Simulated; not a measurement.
Reactions of CH$_{6}$AlBrSi, SMILES `[CH3][AlH][SiH2]Br`.

Computed with an electronic-structure code on PBE0-D4/def2-TZVP structures; ΔE is electronic, products minus reactants. CBS: MP2 limit from def2 TZ/QZ plus the TZ coupled-cluster correction, frozen cores. This one scheme is used for every species. def2 core potentials past Kr. For Br, Ge, Sn outer-core shells are correlated without core-valence functions, which leaves a few kJ/mol of doubt a bond. Scalar relativity is left out up to krypton. Each species was taken in one conformer, which may not be the lowest. Close contacts that the SMILES don't draw, and that count in the energies: Br···Al 2.67 Å in `[CH3][AlH][SiH2]Br`.

```
                                                                                 reaction  CCSD/CBS(def2) (kJ/mol)  CCSD(T)/CBS(def2) (kJ/mol)
             `[CH3][AlH][SiH2]Br` + `CCBN[SiH3]` → `CC[BH][AlH][CH3]` + `[SiH3]N[SiH2]Br`                      111                         115
          `[CH3][AlH][SiH2]Br` + `[OH][SnH2][Cl]` → `Cl[SiH2]Br` + `[CH3][AlH][SnH2][OH]`                      -34                         -30
`[CH3][AlH][SiH2]Br` + `Cl[SiH2][GeH2][Cl]` → `[Cl][GeH2][SiH2]Br` + `[CH3][AlH][SiH2]Cl`                        3                           7
                      `[CH3][AlH][SiH2]Br` + acetaldehyde → `[CH3][AlH][SiH3]` + `O=CCBr`                      161                         163
                `[CH3][AlH][SiH2]Br` + `C=[N][SnH3]` → `C=N[SiH2]Br` + `[CH3][AlH][SnH3]`                      -89                         -83
                      `[CH3][AlH][SiH2]Br` + `CCCOC` → `CO[CH2][AlH][CH3]` + `CC[SiH2]Br`                        7                           8
                          `[CH3][AlH][SiH2]Br` + `CSCF` → `[CH3][AlH][S]CF` + `C[SiH2]Br`                     -161                        -158
        `[CH3][AlH][SiH2]Br` + `S=C[CH2][GeH3]` → `[CH3][AlH][CH2][GeH3]` + `S=C[SiH2]Br`                      -16                         -13
          `[CH3][AlH][SiH2]Br` + `[GeH3][SnH3]` → `[CH3][AlH][SiH2][SnH3]` + `[GeH3][Br]`                       27                          29
              `[CH3][AlH][SiH2]Br` + `O[SiH](F)F` → `[CH3][AlH][O][SiH](F)F` + `[SiH3]Br`                     -169                        -162
```

Largest T1 diagnostic: 0.015, for `S=C[CH2][GeH3]`.

Wall times of runs on species here (5 to 15 atoms): PBE0-D4/def2-TZVP relaxation (31 runs), 4.6 s to 7.7 min each; PBE0-D4/def2-TZVP vibrational analysis (23 runs), 20 s to 5.8 min each. They ran on 2 to 4 threads of various AMD EPYC, Arm Neoverse and Intel Xeon processors (where recorded). Some hosts were shared with other jobs. The program was a development build.
